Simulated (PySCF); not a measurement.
calcium atom (Ca), singlet.

Here is a job for PySCF.
```python
from pyscf import gto, scf, dft, solvent

mol = gto.M(
    atom='''
Ca    0.000000    0.000000    0.000000
''',
    basis='def2-tzvp',
    charge=0,
    spin=0,
    verbose=3,
)

mf = dft.RKS(mol)
mf.xc = 'pbe0'
mf = mf.PCM()
mf.with_solvent.method = 'IEF-PCM'
mf.with_solvent.eps = 78.3553
mf.with_solvent.vdw_scale = 1.0
mf.kernel()
```

Q: What does this run give for the total energy, HOMO energy, dipole moment, HOMO-LUMO gap?

A: 
```json
{
  "total_energy": "-677.3786 Eh",
  "HOMO energy": "-3.48 eV",
  "dipole_moment": "0.00 D",
  "HOMO-LUMO gap": "3.23 eV"
}
```
